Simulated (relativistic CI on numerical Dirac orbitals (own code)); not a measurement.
## Level scheme of Th III

Computed by Dirac-Coulomb-Breit CI, KLI orbitals optimised for each configuration, a model potential for QED, valence Slater integrals scaled by 0.85, configuration energies shifted to the measured levels that pair with them (semi-empirical) (own radial code, finite nucleus).

Configuration list (outside the closed core [Rn]): 5f 6d, 6d2, 5f 7s, 6d 7s, 7s2, 5f2, 5f 7p, 6d 7p, 7s 7p, 5f 6f, 6d 7d, 6d 5g, 5f 7d, 5f 6g, 5f 8s, 6d 8p, 6d 8s, 5f 8p, 7s 8s, 7p2, 6d 6f, 6d 8d, 6d 7f, 5f 8d, 6f 7s, 5f 7f, 5f 5g, 5g 7s, 6d 6g, 7p 8s. Levels of other configurations are missing.

| No. | Configuration | Term | J | E (eV) | % | Next component (%) | Landé g | jj configuration (%) |
| --- | --- | --- | --- | --- | --- | --- | --- | --- |
| 1 | 5f 6d | 3H° | 4 | 0.0000 | 65 | 33 1G° | 0.877 | 5f5/2 6d3/2 (95) |
| 2 | 5f 6d | 3F° | 2 | 0.1003 | 63 | 30 5f 7s 3F° | 0.689 | 5f5/2 6d3/2 (57) |
| 3 | 6d2 | 3F | 2 | 0.1459 | 63 | 18 1D | 0.758 | 6d3/2^2 (80) |
| 4 | 5f 7s | 3F° | 3 | 0.2627 | 45 | 37 5f 6d 3F° | 1.068 | 5f5/2 7s (58) |
| 5 | 5f 6d | 1G° | 4 | 0.3234 | 49 | 34 3H° | 0.973 | 5f5/2 6d5/2 (52) |
| 6 | 5f 7s | 3F° | 2 | 0.4298 | 65 | 21 5f 6d 3F° | 0.705 | 5f5/2 7s (65) |
| 7 | 5f 6d | 3H° | 5 | 0.4530 | 100 |  | 1.033 | 5f5/2 6d5/2 (55) |
| 8 | 6d2 | 3F | 3 | 0.5296 | 84 | 15 5f2 3F | 1.084 | 6d3/2 6d5/2 (84) |
| 9 | 5f 6d | 3F° | 3 | 0.6040 | 55 | 34 5f 7s 1F° | 1.053 | 5f5/2 7s (36) |
| 10 | 6d2 | 1D | 2 | 0.6081 | 33 | 19 6d 7s 1D | 0.993 | 6d3/2 6d5/2 (48) |
| 11 | 5f 7s | 3F° | 4 | 0.6594 | 47 | 37 5f 6d 3F° | 1.209 | 5f7/2 6d5/2 (50) |
| 12 | 6d2 | 3P | 0 | 0.6754 | 64 | 16 5f2 3P |  | 6d3/2^2 (71) |
| 13 | 6d2 | 3F | 4 | 0.7844 | 70 | 15 5f2 3F | 1.214 | 6d3/2 6d5/2 (42) |
| 14 | 6d 7s | 3D | 1 | 0.7959 | 98 | 2 5f 7p 3D | 0.499 | 6d3/2 7s (98) |
| 15 | 5f 7s | 3F° | 3 | 0.8221 | 38 | 29 1F° | 0.999 | 5f7/2 7s (65) |
| 16 | 5f 6d | 3H° | 6 | 0.8609 | 100 |  | 1.167 | 5f7/2 6d5/2 (100) |
| 17 | 6d 7s | 3D | 2 | 0.9240 | 74 | 10 6d2 3P | 1.185 | 6d3/2 7s (53) |
| 18 | 6d2 | 3P | 1 | 0.9347 | 79 | 21 5f2 3P | 1.500 | 6d3/2 6d5/2 (79) |
| 19 | 5f 6d | 1D° | 2 | 0.9401 | 71 | 15 3F° | 0.978 | 5f5/2 6d5/2 (50) |
| 20 | 5f 6d | 3G° | 3 | 0.9573 | 78 | 13 5f 7s 1F° | 0.811 | 5f5/2 6d3/2 (60) |
| 21 | 5f 7s | 3F° | 4 | 1.0365 | 49 | 45 5f 6d 3F° | 1.240 | 5f7/2 7s (49) |
| 22 | 6d2 | 3P | 2 | 1.1852 | 58 | 16 5f2 3P | 1.381 | 6d5/2^2 (55) |
| 23 | 6d 7s | 3D | 3 | 1.2002 | 96 | 3 5f 7p 3D | 1.333 | 6d5/2 7s (96) |
| 24 | 5f 6d | 3D° | 1 | 1.2212 | 87 | 6 1P° | 0.577 | 5f5/2 6d3/2 (70) |
| 25 | 5f 6d | 3G° | 4 | 1.2455 | 98 | 1 1G° | 1.051 | 5f7/2 6d3/2 (48) |
| 26 | 6d2 | 1G | 4 | 1.2946 | 47 | 31 5f2 1G | 1.021 | 6d5/2^2 (39) |
| 27 | 7s2‡ | 1S | 0 | 1.3635 | 55 | 25 6d2 1S |  | closed (55) |
| 28 | 5f 6d | 3D° | 2 | 1.4629 | 90 | 5 3P° | 1.176 | 5f7/2 6d3/2 (59) |
| 29 | 5f 6d | 3D° | 3 | 1.5091 | 67 | 24 1F° | 1.218 | 5f7/2 6d3/2 (57) |
| 30 | 5f 6d | 3G° | 5 | 1.5471 | 98 | 1 1H° | 1.197 | 5f7/2 6d5/2 (72) |
| 31 | 5f 6d | 3P° | 1 | 1.5471 | 86 | 7 3D° | 1.402 | 5f5/2 6d5/2 (78) |
| 32 | 5f 6d | 3P° | 0 | 1.5561 | 98 | 1 6d 7p 3P° |  | 5f5/2 6d5/2 (98) |
| 33 | 5f2 | 3H | 4 | 1.6880 | 91 | 8 6d2 1G | 0.818 | 5f5/2^2 (64) |
| 34 | 5f 6d | 3P° | 2 | 1.7841 | 87 | 8 1D° | 1.450 | 5f7/2 6d5/2 (61) |
| 35 | 5f2 | 3H | 5 | 1.9451 | 100 |  | 1.033 | 5f5/2 5f7/2 (100) |
| 36 | 6d 7s | 1D | 2 | 1.9463 | 56 | 19 5f2 1D | 1.010 | 6d5/2 7s (51) |
| 37 | 5f 6d | 1F° | 3 | 1.9560 | 60 | 31 3D° | 1.099 | 5f7/2 6d5/2 (89) |
| 38 | 5f2 | 3H | 6 | 2.2577 | 98 | 1 1I | 1.165 | 5f7/2^2 (77) |
| 39 | 5f2 | 3F | 2 | 2.4024 | 83 | 13 6d2 3F | 0.680 | 5f5/2^2 (53) |
| 40 | 7s2‡ | 1S | 0 | 2.4254 | 38 | 31 6d2 1S |  | closed (38) |
| 41 | 5f2 | 3F | 3 | 2.5977 | 84 | 15 6d2 3F | 1.083 | 5f5/2 5f7/2 (84) |
| 42 | 5f 6d | 1P° | 1 | 2.6184 | 84 | 8 3P° | 1.016 | 5f7/2 6d5/2 (84) |
| 43 | 5f 6d | 1H° | 5 | 2.6763 | 97 | 1 3G° | 1.003 | 5f7/2 6d3/2 (37) |
| 44 | 5f2 | 3F | 4 | 2.7033 | 60 | 17 1G | 1.177 | 5f5/2 5f7/2 (60) |
| 45 | 5f2 | 1G | 4 | 3.1292 | 47 | 23 3F | 1.070 | 5f7/2^2 (65) |
| 46 | 5f2 | 1I | 6 | 3.4586 | 99 | 1 3H | 1.002 | 5f5/2 5f7/2 (77) |
| 47 | 5f2 | 1D | 2 | 3.8527 | 53 | 17 6d2 1D | 1.081 | 5f5/2 5f7/2 (39) |
| 48 | 5f2 | 3P | 0 | 4.0716 | 78 | 19 6d2 3P |  | 5f5/2^2 (54) |
| 49 | 5f2 | 3P | 1 | 4.1671 | 79 | 20 6d2 3P | 1.501 | 5f5/2 5f7/2 (79) |
| 50 | 5f 7p | 3G | 3 | 4.2320 | 65 | 25 1F | 0.846 | 5f5/2 7p1/2 (98) |
| 51 | 5f2 | 3P | 2 | 4.3588 | 54 | 14 6d2 3P | 1.301 | 5f7/2^2 (45) |
| 52 | 5f 7p | 3F | 2 | 4.4895 | 58 | 9 5f2 3P | 0.877 | 5f5/2 7p1/2 (62) |
| 53 | 6d 7p‡ | 3F° | 2 | 4.7430 | 64 | 29 1D° | 0.791 | 6d3/2 7p1/2 (96) |
| 54 | 5f 7p | 3F | 3 | 4.8066 | 51 | 26 3D | 1.135 | 5f7/2 7p1/2 (89) |
| 55 | 5f 7p | 3G | 4 | 4.8249 | 49 | 35 3F | 1.113 | 5f7/2 7p1/2 (92) |
| 56 | 6d 7p‡ | 3D° | 1 | 4.9860 | 38 | 20 1P° | 0.957 | 6d3/2 7p1/2 (71) |
| 57 | 5f 7p | 3G | 3 | 5.1468 | 33 | 33 1F | 0.952 | 5f5/2 7p3/2 (95) |
| 58 | 7s 7p | 3P° | 0 | 5.2395 | 89 | 11 6d 7p 3P° |  | 7s 7p1/2 (89) |
| 59 | 5f 7p | 3G | 4 | 5.3364 | 49 | 25 3F | 1.088 | 5f5/2 7p3/2 (87) |
| 60 | 5f 7p | 3D | 2 | 5.4184 | 58 | 22 3F | 1.024 | 5f5/2 7p3/2 (88) |
| 61 | 6d 7p‡ | 3D° | 2 | 5.4600 | 38 | 26 1D° | 1.176 | 6d5/2 7p1/2 (89) |
| 62 | 6d 7p‡ | 3F° | 3 | 5.5188 | 74 | 19 3D° | 1.127 | 6d5/2 7p1/2 (79) |
| 63 | 5f 7p | 3D | 1 | 5.5371 | 98 | 2 6d 7s 3D | 0.498 | 5f5/2 7p3/2 (98) |
| 64 | 6d 7p‡ | 3D° | 1 | 5.6169 | 47 | 44 7s 7p 3P° | 1.007 | 7s 7p1/2 (41) |
| 65 | 5f 7p | 3G | 5 | 5.7368 | 99 | 1 6d 7d 3G | 1.200 | 5f7/2 7p3/2 (99) |
| 66 | 5f 7p | 1G | 4 | 5.7403 | 58 | 39 3F | 1.098 | 5f7/2 7p3/2 (85) |
| 67 | 5f 7p | 3D | 3 | 5.8022 | 66 | 21 1F | 1.233 | 5f7/2 7p3/2 (91) |
| 68 | 6d 7p‡ | 3D° | 2 | 5.8450 | 49 | 25 1D° | 1.004 | 6d3/2 7p3/2 (94) |
| 69 | 5f 7p | 1D | 2 | 6.1362 | 64 | 29 3D | 1.042 | 5f7/2 7p3/2 (94) |
| 70 | 6d 7p‡ | 3D° | 3 | 6.1423 | 63 | 23 3F° | 1.234 | 6d3/2 7p3/2 (59) |

Energies count from the lowest computed level; ° marks odd parity. Filled j subshells are mostly left out of the jj labels. ‡ marks configurations that were not tied to measured data.

The mean weight of the leading LS term, summed over parents, in these 70 levels is 69 %, and that of the leading jj configuration (from the same eigenvectors) 70 %.

Configurations whose levels could be paired with our table of measured levels were shifted onto them, all but the ground configuration, by the median error of their levels; single terms can still be off by 1,000 to 2,000 cm⁻¹ or more, and rates follow the energies as ν³ (E1, M1) or ν⁵ (E2). The others borrow a shift and can be off by several thousand cm⁻¹ or more. The fine structure of a lone outer electron comes out too small, for d and f at times inverted, and misplaced configurations move strength between like terms. 50 of the 69 excited levels that our extract of the measured tables holds in this range could be paired (the sources list more); they are missed by 993 cm⁻¹ on average and 3540 at most, after the shifts were fitted to these levels, and levels without a partner can miss by more. Some levels of the ground configuration have no partner and can miss by 10 % or more.

LS names give the leading component of a level, which can be under half, so a name can repeat, a term be missing and a line seem to break the LS rules.

Timing: the calculation behind this needed 4.7 s of wall time on one thread of Intel Xeon 6975P-C (Granite Rapids). The host was shared with other jobs.
